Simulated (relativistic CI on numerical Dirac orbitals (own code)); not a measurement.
Radial Dirac CI calculation of Pb7+.

Command:

```sh
python run_levels.py task.json out
```

Input:

```
atom Pb  Z=82  charge=7  electrons=75
nucleus A=208  rms_radius_fm=5.5012
hamiltonian dirac-coulomb  breit=off  qed=on  c_scale=1
orbitals kli  potential=per-configuration
slater_scale 0.5
correlation none
mixing on
grid step=0.0125 r_max=32.4
scf mixing=0.4 start=green max_iterations=150 tolerance=2e-08 node_fill=0.05
configurations
  [Xe] 4f14 5d7
  [Xe] 4f14 5d6 6s
end
```

Output:

```
SCF 1: [Xe] 4f14 5d7
 iter      energy (Ha)   residual   last orbital (Ha)
    1    -20774.173068   5.02e+00    -10.12621
    2    -20886.564118   1.79e+00     -6.23402
    3    -20900.046707   3.24e-01     -4.55275
    4    -20900.709511   2.69e-01     -4.62563
    5    -20900.935353   7.09e-03     -4.41561
    6    -20900.933947   9.82e-03     -4.42488
    7    -20900.936699   2.28e-03     -4.42611
    8    -20900.936402   4.83e-04     -4.42376
    9    -20900.936450   1.85e-04     -4.42387
   10    -20900.936476   8.55e-06     -4.42397
   11    -20900.936475   6.46e-07     -4.42397
   12    -20900.936475   4.40e-09     -4.42397
SCF 2: [Xe] 4f14 5d6 6s
 iter      energy (Ha)   residual   last orbital (Ha)
    1    -20776.480131   5.00e+00     -6.09969
    2    -20885.817641   1.79e+00     -4.37616
    3    -20899.101082   3.19e-01     -3.57107
    4    -20899.737639   2.63e-01     -3.57375
    5    -20899.947074   8.45e-03     -3.46768
    6    -20899.946765   7.91e-03     -3.46833
    7    -20899.949007   1.88e-03     -3.46812
    8    -20899.948768   3.66e-04     -3.46686
    9    -20899.948824   4.36e-05     -3.46688
   10    -20899.948837   1.67e-05     -3.46685
   11    -20899.948835   7.82e-08     -3.46685
   12    -20899.948835   2.91e-08     -3.46685
   13    -20899.948835   2.81e-10     -3.46685
orbital energies (Ha): 4d5/2 -18.4798  4f5/2 -9.0225  4f7/2 -8.8375  5s -9.1704  5p1/2 -7.6221  5p3/2 -6.7698  5d3/2 -4.5410  5d5/2 -4.4240
configuration averages (Ha): Dirac-Coulomb, Breit, QED
  5d7                         -20900.936475    0.000000   17.038756
  5d6 6s                      -20899.948835    0.000000   17.042184
levels: no., configuration, term, J, E (cm-1), weight
   1 5d7                    4F   9/2              0.0  0.66
   2 5d7                    2P   3/2           7768.0  0.49
   3 5d7                    2D   5/2          11323.4  0.47
   4 5d7                    4F   7/2          21760.1  0.89
   5 5d7                    2G   9/2          27203.8  0.35
   6 5d7                    4F   3/2          27619.2  0.37
   7 5d7                    4P   5/2          28679.2  0.60
   8 5d7                    4P   1/2          30473.1  0.55
   9 5d7                    2H   11/2         32594.1  1.00
  10 5d7                    2G   7/2          35591.8  0.56
  11 5d7                    2F   5/2          39396.1  0.70
  12 5d7                    2D   3/2          48630.5  0.58
  13 5d7                    4F   5/2          49400.5  0.52
  14 5d7                    2P   3/2          52356.4  0.32
lowest total energy -20884.064696 Ha
end: converged
```

Against the reference input this run has: Slater scale 0.5, Breit term off. The reference run ends at -20859.369257 Ha with Breit and QED terms.
